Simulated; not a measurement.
Consider the substitution at a C–In bond: `C[CH](O)[InH][SH]` + `[OH][AlH2]` → `CC(O)[O][AlH2]` + `[SH][InH2]`.

Calculated with an electronic-structure code (gas phase, PBE0-D4/def2-TZVP geometries, no zero-point term in ΔE). CBS: MP2 limit from def2 TZ/QZ plus the TZ coupled-cluster correction, frozen cores. This one scheme is used for every species. def2 core potentials past Kr. For In outer-core shells are correlated without core-valence functions, which leaves a few kJ/mol of doubt a bond. Each species was taken in one conformer, which may not be the lowest.

`C[CH](O)[InH][SH]`:

Z-matrix (Å, degrees):
```
C
C 1 1.516
H 1 1.093 2 111.0
H 1 1.095 2 112.0 3 -120.1
H 1 1.096 2 110.4 3 120.0
O 2 1.416 1 112.3 3 -174.4
In 2 2.201 1 113.5 3 59.1
H 2 1.093 1 109.1 3 -58.7
H 6 0.961 2 108.6 1 -56.3
S 7 2.399 2 109.4 1 126.4
H 7 1.719 2 135.2 1 -51.6
H 10 1.345 7 91.7 2 9.1
```

`[OH][AlH2]`:

Z-matrix (Å, degrees):
```
Al
O 1 1.696
H 1 1.585 2 119.7
H 1 1.577 2 116.0 3 -180.0
H 2 0.956 1 123.4 3 -0.0
```

`CC(O)[O][AlH2]`:

Z-matrix (Å, degrees):
```
C
C 1 1.507
H 1 1.090 2 109.8
H 1 1.092 2 109.4 3 -119.4
H 1 1.091 2 110.4 3 120.8
O 2 1.410 1 107.4 3 177.6
O 2 1.391 1 110.2 3 56.0
H 2 1.100 1 110.3 3 -63.3
H 6 0.962 2 108.9 1 164.9
Al 7 1.697 2 130.2 1 130.0
H 10 1.585 7 120.4 2 26.3
H 10 1.577 7 115.8 2 -158.9
```

`[SH][InH2]`:

```xyz
5

S     0.819    0.770    1.306
In   -0.562   -0.029   -0.473
H     1.721   -0.217    1.190
H    -0.031   -1.454   -1.258
H    -1.947    0.930   -0.766
```

| species | CCSD(T)/CBS(def2) energy (Eh) |
| --- | --- |
| `C[CH](O)[InH][SH]` | -743.08612 |
| `[OH][AlH2]` | -319.03157 |
| `CC(O)[O][AlH2]` | -472.71612 |
| `[SH][InH2]` | -589.39884 |

**Question.** Work out ΔE.

**Answer.** ΔE = (-472.71612) + (-589.39884) − (-743.08612) − (-319.03157) = 0.00273 Eh = +1.7 kcal/mol.

Largest T1 diagnostic among the species: 0.014.

In def2-TZVPP, CCSD(T) changes the Hartree–Fock value by +7.9 kcal/mol (the triples alone add +1.0 kcal/mol) and MP2 changes it by +10.4 kcal/mol. From PBE to PBE0 (25 % exact exchange), in def2-TZVPP and without D4, ΔE moves by −2.1 kcal/mol.

Wall-clock times of runs on species here (5 to 12 atoms): PBE0-D4/def2-TZVPP single point (4 runs), 0.7 to 3.9 s each on 2 to 4 threads, plus one NVIDIA H100 GPU for one of the runs; CCSD(T)/def2-TZVPP single point (4 runs), 2.9 s to 2.8 min each on 2 to 4 threads, plus one NVIDIA H100 GPU for one of the runs; PBE0-D4/def2-TZVP relaxation (4 runs), 2.9 to 56 s each on 2 to 4 threads, plus one NVIDIA H100 GPU for one of the runs; PBE0-D4/def2-TZVP vibrational analysis (3 runs), 22 s to 3.6 min each on 2 to 4 threads. They ran on AMD EPYC 7R13 or virtual AMD Turin (where recorded). Some hosts and some GPUs were shared, and the program was a development build.
